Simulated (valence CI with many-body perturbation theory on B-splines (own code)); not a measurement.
Results of a calculation; reference values are marked as such.
Run record, Bk XXXIII

Level of theory: relativistic CI+MBPT: five valence electrons over a frozen Dirac-Fock core [Kr] 4d10 4f14, a basis of 5 s, 5 p, 4 d, 2 f functions for each j, with the one-electron correlation potential Σ1 (screened to all orders), the two-electron term Σ2, the three-electron term Σ3, Breit, model QED; selected single and double excitations, second order for the rest, scaled by the run's own slope (own B-spline code, finite nucleus).

Command, and the settings that its task file holds:

```sh
python run_cv.py task.json out
```

```
atom Bk  Z=97  mass_number=247  rms_radius_fm=5.8153
core [Kr] 4d10 4f14
valence 5s2 5p3
avg = 1
basis = S
breit = 1
cap = 20000
capref = 1200
cscale = 1
de = 0.0
dress = 0
eps = 2e-08
extrap = 1
h = 0.27
hh = 1
l2 = 3
lcore = 6
maxit = 60
n2 = 5
natural = 1
nlev = 30
nno = [2, 2, 2, 1, 0]
nroot = 26
nsp = [3, 3, 2, 1, 0]
pt2 = 1
qed = 1
rpa = 1
s1 = 1
s2 = 1
s3 = 1
screen = 1
tol = 2e-05
whole = 1
```

It took 66 s on 1 thread of Arm Neoverse V2 (shared host).

Log. The first blocks belong to the next ion, which gives the ionisation energy. Fields: 2J, parity (1 odd), roots, reference size, generating configurations, candidates as configurations/state functions, variational space P, stored matrix elements, Davidson steps; e2 is the range of second-order energies in hartree. The first line gives the box (bohr), its intervals, the orbitals and the steps of their self-consistent field. Window is the range of levels sought, series limit the energy at which the first omitted orbital would enter, core excitation an estimate of the first excitation out of the core, left out the lowest levels not solved, and shifts from estimates the range by which levels moved from their first estimate, all in cm⁻¹.

```
rmax 4.5 intervals 58 orbitals 27 references ['5s2 5p3', '5s 5p4', '5s2 5p2 5d', '5p5', '5s 5p3 5d'] scf 4 t 1.0
2J=0 par=0 roots 2 ref 16 generators 5 cand 1399/2138 P 530/740 nnz 0 it 0
2J=0 par=0 roots 2 ref 16 generators 10 cand 1795/3154 P 810/1184 nnz 0 it 0
   second order: generators 20 cand 2456/4259 e2 -0.00001 -0.00001
reference levels 509, estimated 36, window 1688358 1/cm; series limit 4494366, core excitation 2110448
2J=3 par=1 roots 4 ref 47 generators 12 cand 3198/27251 P 941/3998 nnz 1.9e+06 it 4
2J=3 par=1 roots 4 ref 47 generators 22 cand 5343/59283 P 1875/10408 nnz 9.6e+06 it 5
   second order: generators 41 cand 5799/69307 e2 -0.00008 -0.00002
2J=5 par=1 roots 2 ref 44 generators 8 cand 3217/28785 P 816/3991 nnz 2e+06 it 4
2J=5 par=1 roots 2 ref 44 generators 19 cand 5437/70403 P 1593/9757 nnz 9.1e+06 it 5
   second order: generators 31 cand 6019/87162 e2 -0.00007 -0.00005
2J=1 par=1 roots 2 ref 30 generators 6 cand 2425/12280 P 1027/4000 nnz 2e+06 it 4
2J=1 par=1 roots 2 ref 30 generators 17 cand 5099/32763 P 1728/6755 nnz 4e+06 it 5
   second order: generators 29 cand 5456/37319 e2 -0.00005 -0.00003
2J=3 par=0 roots 4 ref 75 generators 8 cand 2700/24568 P 871/3994 nnz 1.9e+06 it 5
2J=3 par=0 roots 4 ref 75 generators 23 cand 5380/54624 P 1919/10794 nnz 1e+07 it 6
   second order: generators 37 cand 6172/74710 e2 -0.00007 -0.00003
2J=5 par=0 roots 4 ref 82 generators 7 cand 2575/28328 P 842/3974 nnz 1.9e+06 it 5
2J=5 par=0 roots 4 ref 82 generators 23 cand 5741/70595 P 1911/12274 nnz 1.4e+07 it 7
   second order: generators 38 cand 6580/101520 e2 -0.00007 -0.00004
2J=1 par=0 roots 3 ref 46 generators 8 cand 2915/16264 P 1134/4000 nnz 1.8e+06 it 4
2J=1 par=0 roots 3 ref 46 generators 19 cand 4210/26107 P 1881/7281 nnz 4.6e+06 it 5
   second order: generators 32 cand 6019/43431 e2 -0.00005 -0.00003
2J=7 par=0 roots 2 ref 65 generators 3 cand 1593/21457 P 698/4000 nnz 2.2e+06 it 4
2J=7 par=0 roots 2 ref 65 generators 15 cand 5372/64998 P 1393/10204 nnz 1.2e+07 it 5
   second order: generators 28 cand 5824/83978 e2 -0.00005 -0.00004
left out: unestimated 2459409, estimated 1900814, shifts from estimates -20 to 2
operators 4.8
```

The Davidson iterations converged.

The last digits are not significant, and no measured levels were compared; by estimate large intervals hold to a few tenths of a per cent, small ones and those within an open d or f shell to about a per cent. The list stops below the first excitations out of the core.

* Valence energy: -229.8053 hartree
* Ionisation energy: 1062.7 eV (NIST: 1080 ± 50 eV (theoretical))
* Reference configurations for the orbitals: 5s2 5p3, 5s 5p4, 5s2 5p2 5d, 5p5, 5s 5p3 5d
* Radial orbitals: 27
* Box radius: 4.525 bohr
* Largest variational space: 12274
* Lowest levels: (5s^2 5p1/2^2 5p3/2) J=3/2 0, (5s^2 5p1/2 5p3/2^2) J=3/2 764800, (5s^2 5p1/2 5p3/2^2) J=5/2 794330, (5s^2 5p1/2 5p3/2^2) J=1/2 832230, (5s^2 5p1/2^2 5d3/2) J=3/2 968210, (5s^2 5p1/2^2 5d5/2) J=5/2 1145100, (5s 5p1/2^2 5p3/2^2) J=5/2 1393400, (5s 5p1/2^2 5p3/2^2) J=1/2 1472900, (5s 5p1/2^2 5p3/2^2) J=3/2 1480500, (5s^2 5p3/2^3) J=3/2 1602900 cm⁻¹

Levels are named by their leading jj configuration (3d3/2^4 stands for four electrons in 3d with j = 3/2), which in mixed levels can hold well under half, so a name can repeat and another be missing.
